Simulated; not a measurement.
An input meant for C4H14B2⁺, that is (Me2B-mu-H)2 with one electron fewer (charge 1, doublet).

```yaml
crystal:
  periodic: [false, false, false]
  atoms:
    - {symbol: B, position_ang: [0.374485, 0.284814, 0.375246]}
    - {symbol: B, position_ang: [-0.374486, -0.284708, -0.437847]}
    - {symbol: C, position_ang: [-0.066548, 0.703423, 1.116378]}
    - {symbol: C, position_ang: [1.270951, 0.247889, 0.340290]}
    - {symbol: C, position_ang: [-1.482769, -0.248011, -0.291607]}
    - {symbol: C, position_ang: [0.077631, -0.703268, -1.302552]}
    - {symbol: H, position_ang: [0.012925, -0.495805, 0.365172]}
    - {symbol: H, position_ang: [-0.012920, 0.578551, -0.313065]}
    - {symbol: H, position_ang: [0.131740, 1.335522, 1.305954]}
    - {symbol: H, position_ang: [0.151751, 0.441128, 1.964901]}
    - {symbol: H, position_ang: [-0.726006, 0.816892, 1.323736]}
    - {symbol: H, position_ang: [1.769059, 0.965194, 0.266359]}
    - {symbol: H, position_ang: [1.792094, -0.078920, 0.968687]}
    - {symbol: H, position_ang: [1.744606, -0.114730, -0.274617]}
    - {symbol: H, position_ang: [-1.536356, 0.077039, -0.830869]}
    - {symbol: H, position_ang: [-1.768664, -0.965399, -0.308801]}
    - {symbol: H, position_ang: [-1.744652, 0.115771, 0.273848]}
    - {symbol: H, position_ang: [0.846986, -0.816229, -1.324157]}
    - {symbol: H, position_ang: [-0.152164, -0.441204, -1.964955]}
    - {symbol: H, position_ang: [-0.131335, -1.558083, -1.119298]}
basis:
  gaussian: {orbitals: def2-mTZVPP}
total_charge: 1
magnetization: {spin_polarized: true, initial_magnetization: 1}
hamiltonian: {xc: {name: r2SCANh}, dispersion: d3bjatm}
scf: {lower_state_search: light}
output: {forces: true}
```

```sh
$ dft run in.yaml --threads 4 --pin off --events-out ev --progress --plain --max-ram 4787MiB
```

It prints (some lines left out):

```
Functional definition: r2SCANh
1696 factors; integrals over basis functions are off by at most 5.6e-4 eV
mean field evaluation 1: about -5531.5864 eV, gradient 1.4e2 eV
mean field evaluation 2: about -5311.9122 eV, gradient 2.4e2 eV
mean field evaluation 4: about -5598.8763 eV, gradient 3.8e1 eV
mean field evaluation 8: about -5605.4417 eV, gradient 1.8e0 eV
mean field evaluation 16: about -5605.8287 eV, gradient 2.7e-2 eV
mean field evaluation 32: about -5605.8287 eV, gradient 2.7e-5 eV
mean field evaluation 64: about -5605.6712 eV, gradient 2.5e0 eV
mean field -5605.82873104 eV, -206.0104060984 hartree, gradient 1.5e-5 eV, S^2 0.752506; 6 other end points of the search recorded, 0 dependent functions left out
reference -5605.82874265 eV, -206.0104065253 hartree; 24, 23 occupied and 160, 161 virtual orbitals, 1696 factors
Total energy: -5605.99318554 eV, -206.0164496900 hartree
Atom 0 at     0.374485     0.284814     0.375246 Å, force   -40.770208   -16.735756   -29.038186 eV/Å
Atom 1 at    -0.374486    -0.284708    -0.437847 Å, force    -7.833594     2.652299    11.784177 eV/Å
Atom 2 at    -0.066548     0.703423     1.116378 Å, force   -11.018149    -7.954477    35.487004 eV/Å
Atom 3 at     1.270951     0.247889     0.340290 Å, force    88.095525    -1.253811    -0.880163 eV/Å
Atom 4 at    -1.482769    -0.248011    -0.291607 Å, force    -4.331534   -28.094658    32.662422 eV/Å
Atom 5 at     0.077631    -0.703268    -1.302552 Å, force     9.070307   -19.463468   -12.276028 eV/Å
Atom 6 at     0.012925    -0.495805     0.365172 Å, force    -2.140663   -19.441269     9.766156 eV/Å
Atom 7 at    -0.012920     0.578551    -0.313065 Å, force    -5.190445    17.198196   -15.005960 eV/Å
Atom 8 at     0.131740     1.335522     1.305954 Å, force    15.150139    45.602985    12.174924 eV/Å
Atom 9 at     0.151751     0.441128     1.964901 Å, force     3.353201    -3.999946     8.948271 eV/Å
Atom 10 at    -0.726006     0.816892     1.323736 Å, force   -44.257930     5.766789    10.183544 eV/Å
Atom 11 at     1.769059     0.965194     0.266359 Å, force     7.114996    12.212569    -1.302242 eV/Å
Atom 12 at     1.792094    -0.078920     0.968687 Å, force     7.203990    -5.949270    10.010055 eV/Å
Atom 13 at     1.744606    -0.114730    -0.274617 Å, force     9.251636    -7.153887   -11.357677 eV/Å
Atom 14 at    -1.536356     0.077039    -0.830869 Å, force    -9.399088    35.607063   -59.380678 eV/Å
Atom 15 at    -1.768664    -0.965399    -0.308801 Å, force   -11.237942   -25.587396    -1.008827 eV/Å
Atom 16 at    -1.744652     0.115771     0.273848 Å, force   -15.306582    19.312586    29.921344 eV/Å
Atom 17 at     0.846986    -0.816229    -1.324157 Å, force    26.718800    -2.839433    -1.754719 eV/Å
Atom 18 at    -0.152164    -0.441204    -1.964955 Å, force   -10.849591    11.013616   -29.790783 eV/Å
Atom 19 at    -0.131335    -1.558083    -1.119298 Å, force    -3.622869   -10.892733     0.857366 eV/Å
Dipole moment:     0.377434    -0.030142     0.044400 e Å
```

(1) What is wrong with this run?

Answers

(1) The geometry is squeezed to about two thirds of its size. Self-consistency was reached. The result belongs to that input, not to the species as meant.

Cost: the run behind this (20 atoms in its input) needed 22 s (wall time) on 4 threads of Intel Xeon at 2.8 GHz. The host was shared with other jobs. The program was a development build.
